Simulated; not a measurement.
Reactions of CH9NOSi2 (`CO[SiH2]N[SiH3]`).

Computed with an electronic-structure code on PBE0-D4/def2-TZVP structures; ΔE is electronic, products minus reactants. CBS: MP2 limit from def2 TZ/QZ plus the TZ coupled-cluster correction, frozen cores. This one scheme is used for every species, atoms too. For atomizations the MP2-based limit and the directly extrapolated one differ by several kJ/mol either way, and by 10 to 25 for some Ge, Se and Sn compounds, so smaller differences from it don't rank the levels. No spin–orbit coupling; open shells (•) take unrestricted orbitals. Spin–orbit coupling would lower the free atoms: a little for C, O, Si. Bonds to Br, Ga are less sure, by a few kJ/mol each and by 10 to 20 or more in all where they break to atoms, as the def2 sets lack core-valence functions. Scalar relativity is left out up to krypton. One conformer a species, not always the lowest.

**Question.** Order these by ΔE at CCSD(T)/CBS, lowest first. (Estimate.)
A. `CO[SiH2]N[SiH3]` → `CO[SiH2][NH]`• + `[SiH3]`•
B. `CO[SiH2]N[SiH3]` → C• + 9 H• + N• + O• + 2 Si•
C. `CO[SiH2]N[SiH3]` + `[GaH3]` → `[SiH3]N[SiH2][GaH2]` + CH₃OH
D. `CO[SiH2]N[SiH3]` + `CCO` → `CCO[SiH2]OC` + `N[SiH3]`
E. `CO[SiH2]N[SiH3]` → `[NH][SiH3]`• + `CO[SiH2]`•
F. `CO[SiH2]N[SiH3]` + `N[SiH](O)[SiH3]` → `N[SiH](O)[SiH2][SiH3]` + `CO[SiH2]N`
G. `CO[SiH2]N[SiH3]` → `[SiH3]N[SiH3]` + `C=O`
H. `CO[SiH2]N[SiH3]` + HBr → `[SiH3]N[SiH2]Br` + CH₃OH

**Answer.** D (-38.7 kJ/mol), H (-1.1 kJ/mol), F (+41.9 kJ/mol), C (+82.2 kJ/mol), G (+215.3 kJ/mol), A (+483.3 kJ/mol), E (+506.4 kJ/mol), B (+4889.7 kJ/mol).

Largest T1 diagnostic: 0.015, for `C=O`.

Wall-clock times of runs on species here (2 to 16 atoms): PBE0-D4/def2-TZVP relaxation (18 runs), 2 s to 2.7 min each on 2 to 4 threads, plus one NVIDIA H100 GPU for 3 of the runs; PBE0-D4/def2-TZVP vibrational analysis (15 runs), 3.5 s to 4 min each on 2 to 4 threads, plus one NVIDIA H100 GPU for one of the runs. They ran on various AMD EPYC, Arm Neoverse and Intel Xeon processors (where recorded). Some hosts and some GPUs were shared, so the times are rough. The program was a development build.
